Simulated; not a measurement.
No2+, configuration [Rn] 5f13 6f1 (not the ground configuration). Calculated with a radial shooting solver on a logarithmic mesh with Libxc functionals: Dirac Kohn-Sham, BLYP, spin-unpolarised, spherical densities, finite nucleus; open shells fill j = l - 1/2 first; Fermi nuclear charge, rms radius 5.9 fm (estimated from 0.836 A^(1/3) + 0.57 fm).

X-ray form factor f0, the Fourier transform of the density (f0(0) = 100):

sin(theta)/lambda (1/angstrom),f0 (electrons)
0.05,98.638
0.1,95.698
0.15,91.968
0.2,87.540
0.25,82.751
0.3,77.957
0.4,69.165
0.5,61.844
0.6,55.865
0.8,46.769
1,40.141
1.25,33.880
1.5,28.864
2,21.150

Time and hardware: the run behind this took 0.28 s (wall time) on one thread (processor not recorded).
